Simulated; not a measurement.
Single points on [Al(NCS)(H2O)5]2+ (CH₁₀AlNO₅S²⁺).

```yaml
crystal:
  periodic: [false, false, false]
  atoms:
    - {symbol: Al, position_ang: [0.004093, 0.001788, -0.092312]}
    - {symbol: C, position_ang: [-0.131125, -0.040620, 2.920306]}
    - {symbol: N, position_ang: [-0.076252, -0.023232, 1.694546]}
    - {symbol: O, position_ang: [0.093075, 0.027516, -2.061751]}
    - {symbol: O, position_ang: [1.956459, 0.245262, -0.068329]}
    - {symbol: O, position_ang: [-1.942253, -0.240286, -0.250221]}
    - {symbol: O, position_ang: [-0.228494, 1.969077, -0.372843]}
    - {symbol: O, position_ang: [0.263851, -1.957926, -0.404852]}
    - {symbol: S, position_ang: [-0.201372, -0.062683, 4.486710]}
    - {symbol: H, position_ang: [0.207829, -0.761060, -2.633282]}
    - {symbol: H, position_ang: [0.032664, 0.828103, -2.624785]}
    - {symbol: H, position_ang: [2.358783, 0.287032, 0.828174]}
    - {symbol: H, position_ang: [2.660362, 0.358991, -0.741907]}
    - {symbol: H, position_ang: [-2.421752, -0.303758, 0.606184]}
    - {symbol: H, position_ang: [-2.584353, -0.333601, -0.985811]}
    - {symbol: H, position_ang: [0.445573, 2.565073, 0.022114]}
    - {symbol: H, position_ang: [-1.094097, 2.368164, -0.134421]}
    - {symbol: H, position_ang: [-0.445056, -2.563678, -0.095076]}
    - {symbol: H, position_ang: [1.102066, -2.364162, -0.092464]}
basis:
  gaussian: {orbitals: def2-TZVP, initial_orbitals: start.molden}
total_charge: 2
hamiltonian: {xc: pbe, dispersion: d4}
scf: {omitted_lower_state_checks: [starts]}
output: {forces: true, orbitals: {seedname: orbitals}}
```

The file start.molden holds the orbitals of an earlier run on this structure, at another level or in another basis.

```sh
$ dft run in.yaml --threads 4 --pin off --events-out ev --progress --plain --max-ram 8704MiB
```

Output, abridged:

```
Functional definition: PBE
2050 factors; their error is unknown
mean field evaluation 1: about -30330.5447 eV, gradient 1.6e1 eV
mean field evaluation 2: about -30330.7565 eV, gradient 2.4e-1 eV
mean field evaluation 4: about -30330.7265 eV, gradient 1.1e-3 eV
mean field -30330.72653293 eV, -1114.6336411802 hartree, gradient 1.7e-5 eV, S^2 0.000000; 0 other end points of the search recorded, 0 dependent functions left out
reference -30330.72658482 eV, -1114.6336430873 hartree; 45, 45 occupied and 306, 306 virtual orbitals, 2050 factors
Total energy: -30331.15756354 eV, -1114.6494812630 hartree
Atom 0 at     0.004093     0.001788    -0.092312 Å, force    -0.007613    -0.001766     0.170887 eV/Å
Atom 1 at    -0.131125    -0.040620     2.920306 Å, force     0.003763     0.001855    -0.092775 eV/Å
Atom 2 at    -0.076252    -0.023232     1.694546 Å, force    -0.014171    -0.004352     0.319158 eV/Å
Atom 3 at     0.093075     0.027516    -2.061751 Å, force     0.012627    -0.001768    -0.252502 eV/Å
Atom 4 at     1.956459     0.245262    -0.068329 Å, force     0.224670     0.031147     0.097945 eV/Å
Atom 5 at    -1.942253    -0.240286    -0.250221 Å, force    -0.231229    -0.031629     0.079621 eV/Å
Atom 6 at    -0.228494     1.969077    -0.372843 Å, force    -0.035598     0.190890     0.128493 eV/Å
Atom 7 at     0.263851    -1.957926    -0.404852 Å, force     0.021140    -0.189394     0.125608 eV/Å
Atom 8 at    -0.201372    -0.062683     4.486710 Å, force     0.019768     0.005923    -0.437029 eV/Å
Atom 9 at     0.207829    -0.761060    -2.633282 Å, force    -0.019759     0.121642     0.117538 eV/Å
Atom 10 at     0.032664     0.828103    -2.624785 Å, force     0.007572    -0.120938     0.119962 eV/Å
Atom 11 at     2.358783     0.287032     0.828174 Å, force    -0.090594    -0.010085    -0.141552 eV/Å
Atom 12 at     2.660362     0.358991    -0.741907 Å, force    -0.145181    -0.020722     0.060764 eV/Å
Atom 13 at    -2.421752    -0.303758     0.606184 Å, force     0.100970     0.011754    -0.133697 eV/Å
Atom 14 at    -2.584353    -0.333601    -0.985811 Å, force     0.139609     0.018630     0.072787 eV/Å
Atom 15 at     0.445573     2.565073     0.022114 Å, force    -0.074747    -0.115373    -0.070938 eV/Å
Atom 16 at    -1.094097     2.368164    -0.134421 Å, force     0.114691    -0.091380    -0.048927 eV/Å
Atom 17 at    -0.445056    -2.563678    -0.095076 Å, force     0.079146     0.115491    -0.058632 eV/Å
Atom 18 at     1.102066    -2.364162    -0.092464 Å, force    -0.105063     0.090073    -0.056711 eV/Å
Dipole moment:     0.112928     0.036052    -2.532782 e Å
Checks for a lower state left out: starts
```

Run time 5.5 s (4 threads of Arm Neoverse V2 on a shared host), peak host memory 0.67 GiB.

The first input with `gaussian: {orbitals: def2-SVP, initial_orbitals: start.molden}`, `hamiltonian: {xc: pbe0, dispersion: d4}`, `output: {orbitals: {seedname: orbitals}}` (abridged; 3.6 s):

```
Functional definition: PBE0
mean field -30311.13751136 eV, -1113.9137579156 hartree, gradient 1.1e-5 eV, S^2 0.000000
Total energy: -30311.50875526 eV, -1113.9274008774 hartree
Checks for a lower state left out: starts
```

The first input with `hamiltonian: {xc: {name: wB97X-V}}`, `output: {orbitals: {seedname: orbitals}}` (abridged; 19 s):

```
Functional definition: wB97X-V
mean field -30345.94621395 eV, -1115.1929541414 hartree, gradient 2.4e-5 eV, S^2 0.000000
Total energy: -30345.94621154 eV, -1115.1929540531 hartree
Checks for a lower state left out: starts
```

First input, but with `hamiltonian: {xc: pbe0, dispersion: d4}`, `output: {orbitals: {seedname: orbitals}}` (abridged; 8.5 s):

```
Functional definition: PBE0
mean field -30332.24536249 eV, -1114.6894571371 hartree, gradient 1.8e-5 eV, S^2 0.000000
Total energy: -30332.61661038 eV, -1114.7031002453 hartree
Checks for a lower state left out: starts
```

Geometry: PBE-D4/def2-SVP.
